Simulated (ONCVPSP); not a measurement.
## How hard is this Lr ONCV potential?

* Element: lawrencium (Lr)
* Generator: ONCVPSP 4.0.1
* Type: optimised norm-conserving Vanderbilt (ONCV)
* Functional: PBE
* Relativity: scalar-relativistic
* Frozen core: [Xe] 4f14 5d10
* Valence charge: 25
* Reference configuration: 5f14 6s2 6p6 7s1 (charge +2)
* Partial waves: 6s+7s: rc 1.70 bohr, ncon 3, nbas 6, qcut 6.2 1/bohr, 2 projectors; 6p: rc 1.70 bohr, ncon 4, nbas 8, qcut 4.9 1/bohr, 3 projectors, debl 2.6 Ha; d scattering state at 0.24 Ha: rc 1.55 bohr, ncon 4, nbas 8, qcut 5.9 1/bohr, 1 projector; 5f: rc 1.20 bohr, ncon 3, nbas 8, qcut 14.9 1/bohr, 2 projectors, debl 1.9 Ha
* Local potential: polynomial inside 1.00 bohr (lpopt 5, dvloc0 0 Ha)
* Core correction: polynomial model core, fcfact 0.15

In the d channel the program set the typed energies aside and used 0.050 Ha.

For each optimised wave give the share of its norm inside rc, the residual kinetic energy above qcut (Ha) and the cutoffs (Ha) for errors of 10, 1, 0.1 and 0.01 mHa per electron.

```json
{"wave": "6s", "norm inside rc": "0.916", "residual KE": "5.9e-05", "10 mHa": "12.3", "1 mHa": "15.7", "0.1 mHa": "18.7", "0.01 mHa": "46.4"}
{"wave": "7s", "norm inside rc": "0.067", "residual KE": "4.9e-05", "10 mHa": "10.8", "1 mHa": "15.3", "0.1 mHa": "18.3", "0.01 mHa": "32.1"}
{"wave": "6p", "norm inside rc": "0.704", "residual KE": "3.9e-03", "10 mHa": "6.9", "1 mHa": "38.3", "0.1 mHa": "69.2", "0.01 mHa": "91.1"}
{"wave": "p projector 2", "norm inside rc": "0.051", "residual KE": "2.5e-03", "10 mHa": "5.8", "1 mHa": "14.6", "0.1 mHa": "43.5", "0.01 mHa": "76.2"}
{"wave": "p projector 3", "norm inside rc": "0.050", "residual KE": "1.1e-02", "10 mHa": "12.3", "1 mHa": "23.4", "0.1 mHa": "50.6", "0.01 mHa": "101.5"}
{"wave": "d projector 1", "norm inside rc": "0.076", "residual KE": "5.4e-05", "10 mHa": "5.3", "1 mHa": "7.6", "0.1 mHa": "16.1", "0.01 mHa": "37.4"}
{"wave": "5f", "norm inside rc": "0.749", "residual KE": "2.3e-07", "10 mHa": "69.2", "1 mHa": "81.9", "0.1 mHa": "91.7", "0.01 mHa": "99.9"}
{"wave": "f projector 2", "norm inside rc": "0.066", "residual KE": "9.0e-08", "10 mHa": "59.8", "1 mHa": "74.8", "0.1 mHa": "86.9", "0.01 mHa": "96.6"}
```

The occupied waves need 82 Ha and 92 Ha for 1 and 0.1 mHa. Note: ghosts flagged at negative energy: s at -289.9 eV (a further GHOST(-) flag falls on a real empty level of the atom); GHOST(+) flagged for p at 137.2 eV. A true bound ghost makes a file unfit for plane-wave use. 1 of 4 tests not solved or not reliable.

The ONCVPSP run behind this needed 4.9 s on one thread (processor not recorded).
